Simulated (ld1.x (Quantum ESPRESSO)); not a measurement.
cerium: PAW pseudisation with PBE, scalar-relativistic reference atom.

| Quantity | Value |
| --- | --- |
| Element | cerium (Ce) |
| Generator | ld1.x (Quantum ESPRESSO) 7.5 |
| Type | PAW |
| Functional | PBE |
| Relativity | scalar-relativistic |
| Frozen core | [Kr] |
| Valence charge | 22 |
| Reference configuration | 4d10 4f1 5s2 5p6 5d2 6s1 6p0 |
| Partial waves | 5s (bound): rcut 0.50, rcutus 0.65 bohr; 6s (bound): rcut 0.50, rcutus 0.65 bohr; 5p (bound): rcut 2.50, rcutus 3.40 bohr; 6p (bound, empty): rcut 2.50, rcutus 3.40 bohr; 4d (bound): rcut 1.00, rcutus 1.10 bohr; 5d (bound): rcut 1.00, rcutus 1.10 bohr; 4f (bound): rcut 0.90, rcutus 1.05 bohr; 4f channel at 3.4 Ry: rcut 0.90, rcutus 1.05 bohr |
| Local potential | all-electron potential smoothed inside 0.95 bohr (lloc = -1) |
| Core correction | a·sin(br)/r model core inside 0.30 bohr |
| Augmentation charge | BESSEL, radius 0.35 bohr |

Does the generator finish with these settings?

No. ld1.x (Quantum ESPRESSO) 7.5 stopped with "new_paw_hamiltonian: negative rho": the pseudo-density turned negative during the self-consistent test, most likely because a state had been found with a wrong node count and its wave set to zero before. The 5s radius of 0.65 bohr lies inside the outermost node of the all-electron wave at 0.75 bohr. Before that it printed "Warning: n=1, l=0 expected 0 nodes, found 1".

The run behind this lasted 0.78 s of wall time on one thread (processor not recorded).
